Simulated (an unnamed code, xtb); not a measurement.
Molecule: tin monoxide, SnO, charge 0, multiplicity 1. SMILES: [O]=[Sn]

Atoms: Sn1, O2. Bonds: Sn1-O2.

Optimised bond lengths (Å) and angles (degrees) at several levels: GFN-FF with xtb; GFN2-xTB with xtb; HF/def2-TZVP with the unnamed code; SVWN5/def2-TZVP with the unnamed code; PBE/def2-TZVP with the unnamed code; r2SCAN/def2-TZVP with the unnamed code; B3LYP-D3(BJ)/def2-TZVP with the unnamed code.

```
coordinate  GFN-FF  GFN2-xTB  HF/def2-TZVP  SVWN5/def2-TZVP  PBE/def2-TZVP  r2SCAN/def2-TZVP  B3LYP-D3(BJ)/def2-TZVP
----------  ------  --------  ------------  ---------------  -------------  ----------------  ----------------------
Sn1-O2       1.784         …         1.785            1.826          1.848             1.828                   1.832
```

Problem. Some entries are withheld; supply them.

Solution. 
- Sn1-O2, GFN2-xTB: 1.804
